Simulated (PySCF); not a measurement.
C$_{5}$H$_{5}$In, singlet, at a GFN2-xTB geometry (such geometries of metal compounds can be far from the true shape) (all electrons, no relativity).

Input for PySCF:
```python
from pyscf import gto, scf, dft

mol = gto.Mole()
mol.atom = '''
    In    0.678884    0.066529   -0.696121
    C    -0.461432   -1.123396    1.331011
    C    -1.468465   -0.979072    0.362706
    C    -1.744480    0.391061    0.224470
    C    -0.908033    1.093527    1.107340
    C    -0.115066    0.157541    1.791219
    H    -0.107972   -2.058657    1.740288
    H    -2.020906   -1.784503   -0.099078
    H    -2.545217    0.818166   -0.361668
    H    -0.956325    2.152550    1.315408
    H     0.549975    0.374576    2.614488
'''
mol.basis = 'sto-3g'
mol.charge = 0
mol.spin = 0
mol.verbose = 4
mol.build()

mf = dft.RKS(mol)
mf.xc = 'b3lyp'
mf.grids.atom_grid = (99, 590)
mf.grids.prune = None
mf.kernel()
```

Task: What does this run give for the nuclear repulsion energy, Mulliken (on the basis functions themselves) charges in atom order, number of basis functions, dipole moment?

Result: 
The nuclear repulsion energy comes out as 486.6539 Eh and the Mulliken (on the basis functions themselves) charges in atom order is In1 0.34, C2 -0.14, C3 -0.14, C4 -0.14, C5 -0.14, C6 -0.14, H7 0.08, H8 0.08, H9 0.08, H10 0.08, H11 0.08. The number of basis functions comes out as 57 and the dipole moment is 0.84 D.

Task: Roughly what does it cost on one core?

Result: about 21 core-seconds (a rough figure).
